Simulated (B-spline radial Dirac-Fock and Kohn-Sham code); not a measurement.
Core and valence levels of No³⁺

System: the No³⁺ ion, configuration [Rn] 5f11 7s2 (not the ground configuration); nuclear rms radius 5.8989 fm (A = 259).

Model: relaxed Dirac-Fock hole states (ΔSCF) with Breit and QED corrections and a finite nucleus. Program: a radial finite-basis atomic code. The model has no electron correlation. Energies are counted from the vacuum level. Subshells whose hole state is unreliable or did not converge are left out.

All terms are in eV, carry their sign (relaxation lowers the binding energy) and add up to the binding energy; ⟨r⟩ is the mean radius of the orbital in the initial state.

| subshell | −ε (Koopmans) | relaxation | Breit | self-energy | vacuum polarisation | binding energy | ⟨r⟩ (bohr) |
| --- | --- | --- | --- | --- | --- | --- | --- |
| K (1s) | 150438.3 | -116.13 | -693.46 | -527.32 | 155.24 | 149256.7 | 0.012 |
| L1 (2s) | 29515.8 | -69.50 | -91.22 | -93.08 | 26.99 | 29289.0 | 0.048 |
| L2 (2p1/2) | 28550.6 | -76.27 | -151.46 | -13.63 | 4.67 | 28313.9 | 0.038 |
| L3 (2p3/2) | 22058.9 | -67.66 | -73.28 | -8.66 | -0.75 | 21908.5 | 0.050 |
| M1 (3s) | 7818.0 | -40.26 | -18.90 | -21.84 | 6.43 | 7743.4 | 0.125 |
| M2 (3p1/2) | 7374.3 | -42.21 | -31.65 | -3.80 | 1.24 | 7297.9 | 0.117 |
| M3 (3p3/2) | 5825.6 | -37.46 | -14.31 | -2.40 | -0.24 | 5771.2 | 0.138 |
| M4 (3d3/2) | 5143.7 | -41.63 | -13.41 | 1.26 | -0.27 | 5089.6 | 0.118 |
| M5 (3d5/2) | 4852.9 | -40.17 | -8.91 | 0.55 | -0.25 | 4804.1 | 0.124 |
| N1 (4s) | 2191.1 | -19.92 | -4.63 | -6.03 | 1.79 | 2162.3 | 0.270 |
| N2 (4p1/2) | 1982.8 | -20.25 | -7.87 | -0.93 | 0.33 | 1954.1 | 0.267 |
| N3 (4p3/2) | 1553.9 | -17.75 | -3.01 | -0.56 | -0.09 | 1532.5 | 0.305 |
| N4 (4d3/2) | 1228.0 | -18.28 | -2.45 | 0.40 | -0.09 | 1207.6 | 0.298 |
| N5 (4d5/2) | 1152.4 | -17.58 | -1.32 | 0.22 | -0.09 | 1133.6 | 0.309 |
| O1 (5s) | 563.0 | -8.57 | -1.12 | -1.61 | 0.48 | 552.1 | 0.549 |
| O2 (5p1/2) | 473.7 | -8.29 | -1.87 | -0.19 | 0.08 | 463.4 | 0.565 |
| O3 (5p3/2) | 361.5 | -6.82 | -0.58 | -0.09 | -0.04 | 353.9 | 0.643 |
| O4 (5d3/2) | 228.7 | -6.05 | -0.35 | 0.14 | -0.03 | 222.4 | 0.700 |
| O5 (5d5/2) | 211.6 | -5.65 | -0.10 | 0.10 | -0.03 | 205.9 | 0.726 |
| O6,7 (5f) | 61.27 | -3.70 | 0.15 | 0.09 | -0.02 | 57.79 | 0.955 |
| P1 (6s) | 120.5 | -1.90 | -0.21 | -0.34 | 0.10 | 118.2 | 1.179 |
| P2 (6p1/2) | 89.19 | -1.73 | -0.33 | -0.01 | 0.01 | 87.13 | 1.281 |
| P3 (6p3/2) | 67.60 | -1.13 | -0.07 | 0.01 | -0.01 | 66.39 | 1.507 |
| Q1 (7s) | 31.39 | -0.16 | -0.03 | -0.05 | 0.02 | 31.17 | 2.759 |

For the deepest level, K (1s), the Breit terms make up -0.465 % of the binding energy, QED -0.249 % and orbital relaxation -0.078 %.

Values without a named source are computed, but for edge energies of neutral atoms, which are taken from tables.
